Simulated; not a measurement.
`BC(N)=O` + H₂O → `BC(=O)O` + NH₃ at 600 K and 1 bar (formal hydrolysis of a C–N bond).

Program: an electronic-structure code. Geometries: PBE0-D4/def2-TZVP. ΔE: electronic, gas phase. CCSD(T)/CBS is the MP2 limit (def2-TZVPP, def2-QZVPP) plus CCSD(T) − MP2 in def2-TZVPP, frozen cores. This one scheme is used for every species. One conformer a species, not always the lowest. Close contacts that the SMILES don't draw, and that count in the energies: O···B 1.68 Å in `BC(N)=O`.

```
  species  CCSD(T)/CBS energy (Eh)  H − E (kJ/mol)  S (J/(mol·K))
`BC(N)=O`               -195.11077           195.3          343.3
      H₂O                -76.37941            76.8          212.8
`BC(=O)O`               -214.97533           158.2          346.0
      NH₃                -56.50880           112.4          219.5
```

H − E and S are ideal-gas, rigid-rotor, harmonic terms from PBE0-D4/def2-TZVP, for one conformer and one mirror image of each species. 1 Eh = 2625.50 kJ/mol, R = 8.31446 J/(mol·K).

Task: By hand: ΔE, ΔH, ΔS and ΔG.

Result: ΔE = (-214.97533) + (-56.50880) − (-195.11077) − (-76.37941) = 0.00605 Eh = 15.9 kJ/mol. Δ(H − E) = 158.2 + 112.4 − 195.3 − 76.8 = -1.5, so ΔH = 14.4 kJ/mol. ΔS = 346.0 + 219.5 − 343.3 − 212.8 = 9.4 J/(mol·K). ΔG = 14.4 − 600 × (9.4)/1000 = 8.8 kJ/mol.

Task: By hand: the equilibrium constant, and the temperature at which ΔG would vanish if ΔH and ΔS stayed fixed.

Result: log₁₀ K = −ΔG/(RT ln 10) = -0.8. ΔG = 0 at ΔH/ΔS = 1532 K, though so small a ΔS makes that figure unsure.

TΔS isn't small against ΔH here. A doubt of 5 kJ/mol in ΔE shifts log₁₀ K by 0.4 here. Other conformers and mirror images would add mixing entropy, several J/(mol·K) or more a flexible species. These are equilibria of isolated gas molecules and say nothing of rates. Largest T1 diagnostic: 0.019 (customary marks: 0.02 for closed shells, 0.045 for open ones).

Wall times of runs on species here (3 to 8 atoms): PBE0-D4/def2-TZVPP single point (4 runs), 0.2 to 1.8 s each; PBE0-D4/def2-TZVP relaxation (4 runs), 0.8 to 20 s each; CCSD(T)/def2-QZVPP single point (2 runs), 1.4 to 10 s each; CCSD(T)/def2-TZVPP single point (4 runs), 0.3 to 30 s each; MP2/def2-QZVPP single point (2 runs), 5.5 to 11 s each; PBE0-D4/def2-TZVP vibrational analysis (4 runs), 0.8 to 59 s each. They ran on 2 threads of various AMD EPYC and Arm Neoverse processors (where recorded). Some hosts were shared, so the times are rough. The program was a development build.
